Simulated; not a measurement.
The numbers below are computed, except where a source is named.
Sg+, configuration [Rn] 5f14 6d3 7s2. Code: a radial shooting solver on a logarithmic mesh with Libxc functionals. Model: Dirac Kohn-Sham, PBEsol, spin-unpolarised, spherical densities, finite nucleus; open shells fill j = l - 1/2 first; Fermi nuclear charge, rms radius 5.97 fm (estimated from 0.836 A^(1/3) + 0.57 fm).

Spin-orbit splittings of the eigenvalues, e(l+1/2) - e(l-1/2), with zeta = 2 splitting/(2l+1) and mean radii in bohr:

shell,occ.,splitting (eV),zeta (eV),<r> j=l-1/2,<r> j=l+1/2
2p,6,7967,5311,0.03523,0.04757
3p,6,1902,1268,0.1093,0.1313
3d,10,346.8,138.7,0.1122,0.1184
4p,6,529.6,353.0,0.2489,0.2899
4d,10,90.28,36.11,0.2821,0.2934
4f,14,25.91,7.402,0.2738,0.2791
5p,6,144.7,96.44,0.5179,0.6018
5d,10,21.01,8.406,0.6470,0.6741
5f,14,3.701,1.057,0.8531,0.8773
6p,6,25.14,16.76,1.182,1.442
6d,3,1.564,0.6255,2.092,2.249

Run time: the run behind this took 0.29 s of wall time on one thread (processor not recorded).
